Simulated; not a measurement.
H4AlBN, SMILES `[BH2][Al-][NH2]` (charge -1, multiplicity 3).

Cartesian coordinates (Å):
```xyz
7

B     -1.7194     0.0448    -0.0181
Al     0.0799    -0.8956     0.3502
N      1.7108    -0.1203     0.0490
H     -1.7172     1.1794    -0.4598
H     -2.7948    -0.4729     0.1817
H      1.8337     0.8137    -0.3186
H      2.6070    -0.5489     0.2156
```
Charge -1, spin multiplicity 3.

Question: Give the CASSCF energy (for this triplet, the same as the ROHF energy) and the corrected energy for SC-NEVPT2@CASSCF(2e,2o)/aug-cc-pVTZ (no orbitals frozen) // PBE0-D3(BJ)/def2-TZVPD run with an electronic-structure code.

Answer: 
```
Item                       Result
-------------------  ------------
CASSCF energy        -323.3924 Ha
corrected energy     -323.8013 Ha
```
